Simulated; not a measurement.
Program: an electronic-structure code. Geometries: PBE0-D4/def2-TZVP. ΔE: electronic, gas phase. CBS: MP2 limit from def2 TZ/QZ plus the TZ coupled-cluster correction, frozen cores. For Ge outer-core shells are correlated without core-valence functions, which leaves a few kJ/mol of doubt a bond. Scalar relativity is left out up to krypton. Each species was taken in one conformer, which may not be the lowest.

Reaction (redistribution): `C[SiH2][Al]1[CH2][SiH2]1` + `Cl[SiH2][S][GeH3]` → `[GeH3][Al]1[CH2][SiH2]1` + `C[SiH2]S[SiH2]Cl`

```tsv
species	MP2/def2-TZVPP energy (Eh)
`C[SiH2][Al]1[CH2][SiH2]1`	-901.43652
`Cl[SiH2][S][GeH3]`	-3225.12747
`[GeH3][Al]1[CH2][SiH2]1`	-2648.76585
`C[SiH2]S[SiH2]Cl`	-1477.81597
```

(1) Work out ΔE.

Largest T1 diagnostic among the species: 0.013.

## Answers

(1) ΔE = (-2648.76585) + (-1477.81597) − (-901.43652) − (-3225.12747) = -0.01783 Eh = -0.49 eV. CCSD(T)/CBS gives -0.48 eV.

In def2-TZVPP, CCSD(T) changes the Hartree–Fock value by −0.03 eV (the triples alone add +0.00 eV) and MP2 changes it by −0.08 eV.

Wall-clock times of runs on species here (9 to 14 atoms): PBE0-D4/def2-TZVPP single point (4 runs), 2.8 to 7 s each; CCSD(T)/def2-TZVPP single point (4 runs), 60 s to 15 min each. They ran on 4 threads of Arm Neoverse V1 or Intel Xeon 6975P-C (where recorded). Some hosts were shared, so the times are rough. The program was a development build.
